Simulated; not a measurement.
The numbers below are computed, except where a source is named.
Ionisation ladder of arsenic, from As22+ to As32+. Each ion is in the ground configuration listed by NIST, and IE = E(next ion) - E(this ion), with E = 0 for the bare nucleus. Code: a radial shooting solver on a logarithmic mesh with Libxc functionals. Model: scalar-relativistic Kohn-Sham, exchange-only LDA, spin-polarised, spherical densities, point nucleus; open shells are filled with parallel spins first.

species  configuration  E (hartree)  IE, Delta-SCF (eV)  -e(HOMO) (eV)     HOMO  IE, NIST (eV)       kind  error (eV)
As22+         [Ne] 3s1  -1958.98911              957.21         937.70    3s up         956.79  semi-emp.        +0.4
As23+             [Ne]  -1923.81242              2363.5         2301.0       2p           2357  semi-emp.        +6.6
As24+     [He] 2s2 2p5  -1836.95362              2489.7         2427.1  2p down           2486  semi-emp.        +3.7
As25+     [He] 2s2 2p4  -1745.45740              2614.7         2553.1  2p down           2626  semi-emp.       -11.3
As26+     [He] 2s2 2p3  -1649.36973              2789.1         2722.0    2p up           2766  semi-emp.       +23.1
As27+     [He] 2s2 2p2  -1546.87093              2924.3         2857.1    2p up           2938  semi-emp.       -13.7
As28+     [He] 2s2 2p1  -1439.40528              3058.0         2992.0    2p up           3088  semi-emp.       -30.1
As29+         [He] 2s2  -1327.02574              3276.5         3227.5       2s           3287  semi-emp.       -10.5
As30+         [He] 2s1  -1206.61686              3408.5         3358.7    2s up         3411.6     theory        -3.1
As31+             [He]  -1081.35511             14427.8        14227.4       1s        14447.7     theory       -19.8
As32+              1s1   -551.14194             14997.3        14792.9    1s up        15028.9     theory       -31.6

Reference values: NIST Atomic Spectra Database (exp. = measured, semi-emp. = semi-empirical, theory = theoretical value adopted there). The ionisation energy per charge of the ion left behind rises most, in proportion, at As31+ ([He]), from 109.95 to 450.87 eV. Against the entries that are not theoretical the mean signed error is -0.1 % and the largest -1.0 %. Open shells are spherical and high-spin; term and fine-structure splittings are not resolved.

Run times: 11 timed runs behind this took 0.02 to 0.08 s of wall time each (median 0.05 s), on one thread (processor not recorded).
